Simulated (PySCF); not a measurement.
Compound: C4H9FGe.
Structure used (GFN2-xTB), in Å, numbered top down from 1:
```
atom  x, y, z in Å
C1    -1.6800    0.4633   -0.0404
C2    -0.5719   -0.5697    0.0942
C3     0.3506   -0.5446   -1.1432
Ge4    1.6410    0.6017   -0.1227
F5     3.2800   -0.0844   -0.0467
C6     0.3920   -0.1824    1.2358
H7    -2.3320    0.2237   -0.8780
H8    -1.2466    1.4497   -0.2089
H9    -2.2835    0.5000    0.8645
H10   -1.0177   -1.5551    0.2509
H11   -0.1344   -0.2038   -2.0536
H12    0.7983   -1.5198   -1.3332
H13    2.0165    2.0703   -0.3524
H14   -0.0652    0.4181    2.0173
H15    0.8485   -1.0591    1.6944
```

The closed-shell ground state was solved at several levels (PySCF, density fitting, gas phase). The calculation is non-relativistic and has no spin–orbit coupling, an omission that weighs most on germanium.

```json
{"level": "PBE0/pcSseg-1", "basis functions": "171", "total energy (Eh)": "-2333.9067", "HOMO (eV)": "-7.99", "LUMO (eV)": "0.36", "gap (eV)": "8.35", "dipole (D)": "2.74"}
{"level": "B3LYP/pcJ-1 (pcSseg-1 on Ge)", "basis functions": "266", "total energy (Eh)": "-2334.5532", "HOMO (eV)": "-7.74", "LUMO (eV)": "0.18", "gap (eV)": "7.92", "dipole (D)": "2.73"}
```

Task: What might CAM-B3LYP/def2-SVPD (213 basis functions) give for the same quantities?

Result: Total energy -2334.2677 Eh, HOMO -9.32 eV, LUMO 0.98 eV, gap 10.30 eV, dipole 2.95 D.

Task: Over all these levels, which gives the widest orbital gap and which the narrowest?

Result: CAM-B3LYP/def2-SVPD (range-separated hybrid) has the widest, 10.30 eV, and B3LYP/pcJ-1 (pcSseg-1 on Ge) (global hybrid, 20 % exact exchange) the narrowest, 7.92 eV. Functional and basis both differ between the two, so the spread mixes both effects.

Task: How far do the dipole and the HOMO energy spread over the levels?

Result: The dipole runs from 2.73 to 2.95 D (mean 2.81 D) and the HOMO from -9.32 to -7.74 eV.

One conformer stands for the species.

Time and hardware: 3 timed runs behind this (inputs of 15 atoms) took 38 s to 2.4 min of wall time each, on one thread of Arm Neoverse N1. Among them: PBE0/pcSseg-1 NMR shielding, 38 s; TDDFT CAM-B3LYP/def2-SVPD, 90 s. The times give a sense of scale, and aren't a controlled comparison. The hosts were shared, so the times are rough.
